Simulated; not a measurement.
A set of 12 reactions (ligand exchange), with CCSD(T)/CBS values in kJ/mol:

```csv
reaction,ΔE
`FCC[SiH3]` + `[OH][Sn][OH]` → `[OH][Sn][O][SiH3]` + `CCF`,-117.1
`BOC(O)O` + `CC(C)N` → `BNC(C)C` + `OC(O)O`,-17.8
`B[Se]C(C)O` + `SBS` → `BSBS` + `CC(O)[SeH]`,34.3
`CB(Br)CF` + NH₃ → `CB(N)Br` + `CF`,-125.4
`B[SiH2]BO` + CH₃SH → `CS[SiH2]BO` + BH₃,-65.8
`C[O][Ga]([CH3])[NH2]` + HCl → `C[O][Ga]([NH2])[Cl]` + CH₄,-125.6
`BCB[SiH2]F` + H–F → `BCBF` + `F[SiH3]`,-166.3
`OB(F)F` + `O[SiH3]` → `FB(F)O[SiH3]` + H₂O,-5.1
`OB(F)F` + `[SiH3]S` → `OB(F)S[SiH3]` + H–F,75.2
`[NH2][GaH][O][SiH2]O` + `[AsH3]` → `O[SiH2][AsH2]` + `[NH2][GaH][OH]`,109.0
`[CH3][Al]([Cl])[BH]O` + H–F → `[CH3][Al]([F])[BH]O` + HCl,-16.2
`[NH2][Hf]([NH2])([OH])[Cl]` + HCl → `[NH2][Hf]([NH2])([Cl])[Cl]` + H₂O,-37.6
```

Computed with an electronic-structure code on PBE0-D4/def2-TZVP structures; ΔE is electronic, products minus reactants. CBS: MP2 limit from def2 TZ/QZ plus the TZ coupled-cluster correction, frozen cores. This one scheme is used for every species. Functionals use def2-TZVPP. B3LYP here is the variant with VWN-RPA as its local correlation; programs differ in this. Elements past krypton have def2 core potentials. For As, Br, Ga, Hf, Se, Sn outer-core shells are correlated without core-valence functions, which leaves a few kJ/mol of doubt a bond. Scalar relativity is left out up to krypton. One conformer a species, not always the lowest.

(1) Give the mean, mean absolute and largest difference (level minus CCSD(T)/CBS, kJ/mol) for: r2SCAN-D4, ωB97X-V, PBE, r2SCAN, PBE0, B3LYP, HF/def2-TZVPP, SCS-MP2/def2-TZVPP, CCSD/def2-TZVPP, CCSD(T)/def2-TZVPP, HF/def2-QZVPP, MP2/def2-QZVPP, MP2/CBS(def2), CCSD/CBS(def2). (An estimate is asked.)

The largest T1 diagnostic in the set is 0.018, for `[OH][Sn][OH]` (customary mark 0.02).

CCSD(T)/CBS is a level of theory with its own doubt, and the functionals carry their triple-zeta basis error, so these figures describe this set and don't rank the functionals.

## Answers

(1) The calculation gave: 
```csv
level,mean,mean absolute,largest
r2SCAN-D4,0.9,4.0,-9.2
ωB97X-V,0.1,3.6,-7.3
PBE,2.7,7.1,19.1
r2SCAN,0.9,4.6,-9.5
PBE0,1.1,5.0,-12.5
B3LYP,0.0,6.9,17.2
HF/def2-TZVPP,-3.8,14.7,34.3
SCS-MP2/def2-TZVPP,-2.0,5.7,-13.3
CCSD/def2-TZVPP,0.6,4.4,10.5
CCSD(T)/def2-TZVPP,0.7,2.8,-5.3
HF/def2-QZVPP,-4.1,15.3,35.1
MP2/def2-QZVPP,-2.5,3.1,-10.8
MP2/CBS(def2),-2.7,3.4,-12.1
CCSD/CBS(def2),-0.1,1.7,5.3
```

Wall-clock times of runs on species here (2 to 15 atoms): PBE0-D4/def2-TZVPP single point (42 runs), 0.15 to 7.5 s each on 2 to 4 threads, plus one NVIDIA H100 GPU for one of the runs; wB97X-V/def2-TZVPP single point (42 runs), 0.4 to 16 s each on 2 to 4 threads, plus one NVIDIA H100 GPU for one of the runs; PBE0-D4/def2-TZVP relaxation (42 runs), 0.65 s to 4 min each on 2 to 4 threads, plus one NVIDIA H100 GPU for 2 of the runs; PBE0-D4/def2-TZVP vibrational analysis (33 runs), 0.8 s to 3.3 min each on 2 to 4 threads, plus one NVIDIA H100 GPU for one of the runs. They ran on various AMD EPYC, Arm Neoverse and Intel Xeon processors (where recorded). Some hosts and some GPUs were shared with other jobs. The program was a development build.
